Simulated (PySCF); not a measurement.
B(F)(Me)2(OH2) (C₂H₈BFO), SMILES CB(C)F.O (of its parts, which are bonded in the computed structure), neutral, multiplicity 1.

Geometry: B3LYP-D3(BJ)/def2-SVP. The structure was generated by enumeration; whether it is a known compound was not checked.

Computed with PySCF with PBE/def2-TZVP.

Symmetry labels are those of the subgroup Cs that the program uses (full group Cs).

Task: List the valence orbital energies around the gap with their symmetry. (Estimate from the structure and the level; the computed values follow.)

Result: 
```json
[
 {"orbital": "HOMO−7", "symmetry": "A\"", "energy (eV)": "-9.92"},
 {"orbital": "HOMO−6", "symmetry": "A'", "energy (eV)": "-9.64"},
 {"orbital": "HOMO−5", "symmetry": "A'", "energy (eV)": "-8.98"},
 {"orbital": "HOMO−4", "symmetry": "A\"", "energy (eV)": "-8.80"},
 {"orbital": "HOMO−3", "symmetry": "A'", "energy (eV)": "-8.67"},
 {"orbital": "HOMO−2", "symmetry": "A\"", "energy (eV)": "-8.44"},
 {"orbital": "HOMO−1", "symmetry": "A'", "energy (eV)": "-7.81"},
 {"orbital": "HOMO", "symmetry": "A\"", "energy (eV)": "-6.49"},
 {"orbital": "LUMO", "symmetry": "A'", "energy (eV)": "-0.85"},
 {"orbital": "LUMO+1", "symmetry": "A\"", "energy (eV)": "0.79"},
 {"orbital": "LUMO+2", "symmetry": "A'", "energy (eV)": "0.89"},
 {"orbital": "LUMO+3", "symmetry": "A'", "energy (eV)": "1.49"}
]
```
